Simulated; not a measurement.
The numbers below are computed, except where a source is named.
Ca III, configuration [Ne] 3s1 3p6 3d1 (not the ground configuration). Code: a radial shooting solver on a logarithmic mesh with Libxc functionals. Model: scalar-relativistic Kohn-Sham, r2SCAN, spin-polarised, spherical densities, finite nucleus; open shells are filled with parallel spins first; meta-GGA in the generalised Kohn-Sham scheme; Fermi nuclear charge, rms radius 3.4776 fm.

Unscreened Slater integrals over Kohn-Sham orbitals (cm^-1). They are taken over the spin-up orbitals.

| integral | value |
|---|---|
| F0(3d,3d) | 125620 |
| F2(3d,3d) | 58835 |
| F4(3d,3d) | 36759 |
| F0(3d,3p) | 140320 |
| F2(3d,3p) | 66578 |
| G1(3d,3p) | 83325 |
| G3(3d,3p) | 50127 |
| F0(3d,3s) | 144790 |
| G2(3d,3s) | 62725 |
| F0(3d,2p) | 174990 |
| F2(3d,2p) | 26839 |
| G1(3d,2p) | 17359 |
| G3(3d,2p) | 9778.5 |
| F0(3p,3p) | 160460 |
| F2(3p,3p) | 81127 |
| F0(3p,3s) | 166540 |
| G1(3p,3s) | 111140 |
| F0(3p,2p) | 217770 |
| F2(3p,2p) | 40525 |
| G0(3p,2p) | 15996 |
| G2(3p,2p) | 16364 |
| F0(3s,3s) | 173400 |
| F0(3s,2p) | 230110 |
| G1(3s,2p) | 18096 |
| F0(2p,2p) | 614250 |
| F2(2p,2p) | 287230 |

Derived for the open shells (J is the average intra-shell exchange parameter used in DFT+U). 3d: Racah B = F2/49 - 5 F4/441 = 783.9 cm^-1, C = 35 F4/441 = 2917 cm^-1, C/B = 3.72, F4/F2 = 0.625, J = (F2 + F4)/14 = 6828 cm^-1.

Timing: the calculation behind this took 0.11 s on one thread (processor not recorded).
